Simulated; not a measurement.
Minus the highest occupied eigenvalue as an estimate of the ionisation energy, Cf40+ to Cf59+. The LB94 potential has the -1/r tail that LDA and GGA lack but no energy functional. Calculated with a radial shooting solver on a logarithmic mesh with Libxc functionals: non-relativistic Kohn-Sham, LB94 model potential, spin-polarised, spherical densities, point nucleus; open shells are filled with parallel spins first (spin-orbit coupling, left out, can overturn this in heavy ions); relativity is left out, which matters for an element this heavy.

| species | configuration | HOMO | -e(HOMO) (eV) | <r> (bohr) | IE, NIST (eV) | kind |
|---|---|---|---|---|---|---|
| Cf40+ | [Kr] 4d10 4f12 | 4f down | 1913.7 | 0.294 | 1790 | theory |
| Cf41+ | [Kr] 4d10 4f11 | 4f down | 1987.5 | 0.291 | 1880 | theory |
| Cf42+ | [Kr] 4d10 4f10 | 4f down | 2062.3 | 0.289 | 1960 | theory |
| Cf43+ | [Kr] 4d10 4f9 | 4f down | 2138.0 | 0.286 | 2050 | theory |
| Cf44+ | [Kr] 4d10 4f8 | 4f down | 2214.6 | 0.284 | 2130 | theory |
| Cf45+ | [Kr] 4d10 4f7 | 4f up | 2306.4 | 0.281 | 2220 | theory |
| Cf46+ | [Kr] 4d10 4f6 | 4f up | 2385.6 | 0.279 | 2320 | theory |
| Cf47+ | [Kr] 4d10 4f5 | 4f up | 2465.8 | 0.277 | 2410 | theory |
| Cf48+ | [Kr] 4d10 4f4 | 4f up | 2546.9 | 0.274 | 2490 | theory |
| Cf49+ | [Kr] 4d10 4f3 | 4f up | 2628.9 | 0.272 | 2580 | theory |
| Cf50+ | [Kr] 4d10 4f2 | 4f up | 2711.8 | 0.270 | 2670 | theory |
| Cf51+ | [Kr] 4d10 4f1 | 4f up | 2795.6 | 0.268 | 2750 | theory |
| Cf52+ | [Kr] 4d10 | 4d | 3191.8 | 0.295 | 3186 | theory |
| Cf53+ | [Kr] 4d9 | 4d down | 3268.8 | 0.293 | 3261 | theory |
| Cf54+ | [Kr] 4d8 | 4d down | 3346.4 | 0.292 | 3340 | theory |
| Cf55+ | [Kr] 4d7 | 4d down | 3424.5 | 0.290 | 3424 | theory |
| Cf56+ | [Kr] 4d6 | 4d down | 3503.1 | 0.289 | 3503 | theory |
| Cf57+ | [Kr] 4d5 | 4d up | 3594.3 | 0.288 | 3581 | theory |
| Cf58+ | [Kr] 4d4 | 4d up | 3674.4 | 0.286 | 3747 | theory |
| Cf59+ | [Kr] 4d3 | 4d up | 3755.0 | 0.285 | 3828 | theory |

Reference values: NIST Atomic Spectra Database (exp. = measured, semi-emp. = semi-empirical, theory = theoretical value adopted there). Relativity is left out here, which matters for elements this heavy. Open shells are spherical and high-spin; term and fine-structure splittings are not resolved.

Time and hardware: 20 timed runs behind this took 0.18 to 0.23 s of wall time each (median 0.2 s), on one thread (processor not recorded).
